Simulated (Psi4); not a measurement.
Cl4Zr, triplet, at a GFN2-xTB geometry (such geometries of metal compounds can be far from the true shape) (an excited state: the ground state of this d⁰ compound is a closed-shell singlet) (all electrons, no relativity); PBE0/3-21G (Psi4).

A correct input:

Here is a job for Psi4.
```
memory 2 GB

molecule {
0 3
  Zr    0.00000000   -0.00000000   -0.00000000
  Cl    1.86124541   -0.58467264   -1.27220066
  Cl    0.66881275    0.48194717    2.17829922
  Cl   -1.01944883    1.87528296   -0.93199193
  Cl   -1.51060933   -1.77255749    0.02589337
}

set basis 3-21g
set reference uks
set scf_type pk

energy('pbe0')
print_variables()
```

It converges to -5355.45472 Eh.

Edit:
```diff
 set basis 3-21g
-set reference uks
 set scf_type pk
```

Problem. What does the program do after this edit?

Solution. The reference was left at its restricted default for an open shell. The program stops before any SCF cycle: `Fatal Error: RHF: RHF reference is only for singlets.`.

Edit:
```diff
-energy('pbe0')
+enrgy('pbe0')
 print_variables()
```

Problem. What does the program do after this edit?

Solution. The driver's name is misspelt. The program stops before any SCF cycle: `NameError: name 'enrgy' is not defined`.

Edit:
```diff
-  Cl    1.86124541   -0.58467264   -1.27220066
-  Cl    0.66881275    0.48194717    2.17829922
-  Cl   -1.01944883    1.87528296   -0.93199193
-  Cl   -1.51060933   -1.77255749    0.02589337
+Cl    3.51724408   -1.10487116   -2.40411082
+Cl    1.26387293    0.91074816    4.11638894
+Cl   -1.92647909    3.54377120   -1.76120950
+Cl   -2.85463792   -3.34964820    0.04893138
 }
```

Problem. What does the program do after this edit?

Solution. Coordinates in bohr were typed where the program reads ångström. The run doesn't converge: `Could not converge SCF iterations in 100 iterations.`.

Edit:
```diff
 set scf_type pk
+set docc [55, 1]
```

Problem. Predict the outcome of the edited job.

Solution. docc doesn't fit the electrons and irreps. The program stops before any SCF cycle: `Fatal Error: Input DOCC array has the wrong dimensions`.
